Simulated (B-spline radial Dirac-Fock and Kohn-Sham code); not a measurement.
# Electron momentum distribution of Fr⁶⁹⁺: Compton profiles

System: Fr⁶⁹⁺, 1s2 2s2 2p6 3s2 3p6.

These are calculated numbers from a radial B-spline solver; the model is the impulse approximation on Dirac-Fock orbitals of the configuration average with a finite nucleus. pz is in atomic units of momentum; subshell profiles are per electron, for a selection of subshells; open shells are spread over both j values by their weights.

| pz | J total | J 1s1/2 | J 2p1/2 | J 3s1/2 | J 3p3/2 |
| --- | --- | --- | --- | --- | --- |
| 5 | 0.4427 | 0.00803 | 0.0138 | 0.0381 | 0.0352 |
| 7 | 0.3959 | 0.00797 | 0.0138 | 0.0260 | 0.0319 |
| 10 | 0.3136 | 0.00784 | 0.0136 | 0.0125 | 0.0236 |
| 15 | 0.1967 | 0.00755 | 0.0128 | 0.00538 | 0.00946 |
| 20 | 0.1325 | 0.00716 | 0.0114 | 0.00509 | 0.00310 |
| 30 | 0.07628 | 0.00619 | 0.00775 | 0.00222 | 0.00191 |
| 40 | 0.04456 | 0.00514 | 0.00453 | 0.000483 | 0.00136 |
| 60 | 0.01642 | 0.00325 | 0.00135 | 0.000173 | 0.000333 |
| 100 | 0.003843 | 0.00117 | 0.000160 | 8.46e-05 | 2.17e-05 |

Q: What is the peak value J(0), and which subshell contributes most to it?

A: J(0) = 0.4950. The 3p3/2 subshell gives the largest part, 30 %.

Mean momentum ⟨p⟩ by subshell (a.u.): 1s1/2 100, 2s1/2 36.2, 2p1/2 47.0, 2p3/2 39.2, 3s1/2 19.6, 3p1/2 23.1, 3p3/2 20.8.
